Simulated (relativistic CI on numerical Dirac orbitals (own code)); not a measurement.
Method of calculation: Dirac-Coulomb-Breit CI, orbitals from a KLI potential per configuration, model QED (radiative potential, 1s self-energy scaled to tabulated hydrogen-like ionisation energies), unscaled Slater integrals (own radial code, finite nucleus).

The strongest absorption lines from the ground level of an ion, among the configurations computed and to levels below about 514 eV (vacuum wavelength in nm, gf): 2.5810 (0.11), 2.5971 (0.5), 2.6229 (3.4), 2.6271 (0.58), 2.6306 (0.37), 2.6411 (0.066), 2.6871 (0.94), 2.6925 (1.9).

Problem. Which ion is it?
A. Db⁵⁷⁺
B. Ds⁶⁰⁺
C. Ds⁶²⁺
D. Fm⁵²⁺

Solution. C. Ds⁶²⁺ has 48 electrons and the ground level 4s²4p⁶4d¹⁰4f² ³H4; the strongest line goes to 4s²4p⁶4d⁹4f³ ³I°5. The pattern of lines fixes the number of electrons, and along that sequence the line energies rise steadily with the charge (about as its square where n changes within one kind of shell, about linearly where n is kept but much faster in heavy ions where fine structure, which grows about as Z⁴, sets the gap, and irregularly where shells cross), which fixes Z. Configurations outside the model, such as inner-shell arrays, can give stronger lines. At this charge energies of transitions that change n are usually good to better than 1 %, and those within a shell (Δn = 0) to a few per cent.

LS names give the leading component of a level, which can be under half, so a name can repeat, a term be missing and a line seem to break the LS rules.

Run time: the calculation behind this took 1.8 s of wall time on one thread (processor not recorded).
